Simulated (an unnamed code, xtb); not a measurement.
# C2H5FSi: 6 structures ranked

6 gas-phase structures of C2H5FSi, found in a search over its isomers (lower ones may exist). Each was relaxed with GFN2-xTB; where two conformers were screened, the lower at r2SCAN-D4/def2-SVP is listed:

A. `C=[Si](C)F`, a singlet
B. `C/C=[SiH]/F`, a singlet
C. `F[SiH]1CC1`, a singlet
D. `C=C[SiH2]F`, a singlet
E. `CC[Si]F`, a singlet
F. `C/C=[SiH]\F`, a singlet

**Question.** Make a reasoned guess at their ranking by r2SCAN-D4/def2-SVP single-point energy.

**Answer.** Calculated order at r2SCAN-D4/def2-SVP: D (0.0), C (8.2), A (8.7), E (11.9), F (20.8), B (21.4) kcal/mol. Less than 1 kcal/mol parts C and A; F and B, so the order within those pairs means little.

Energies above the lowest of each column, in kcal/mol; the last columns are at BLYP-D3(BJ)/def2-SVP geometries and were run for some of them only (a dash: not run or not comparable):

```tsv
structure	GFN2-xTB	HF/STO-3G	r2SCAN-D4/def2-SVP	BLYP-D3(BJ)/def2-SVP	CCSD(T)/def2-TZVP
D	0.0	7.7	0.0	0.0	0.0
C	16.0	15.7	8.2	13.8	–
A	22.5	38.6	8.7	10.4	–
E	12.5	0.0	11.9	10.1	13.7
F	17.5	49.8	20.8	–	–
B	16.9	49.9	21.4	–	–
```

CCSD(T)/def2-TZVP puts D lowest of those it was run on; HF/STO-3G picks E. Flexible structures stand in one conformer each, not always the lowest. Frequencies (BLYP-D3(BJ)/def2-SVP) were run for D, E alone.

Over these structures GFN2-xTB departs from r2SCAN-D4/def2-SVP by 5.6 kcal/mol on average once a common shift is removed. The r2SCAN-D4/def2-SVP energy: about 2 s on a shared host (unnamed code).

Hardware for the timed runs behind this: 2 threads of Arm Neoverse N1. The machines were shared with other jobs. The unnamed code was a development build.
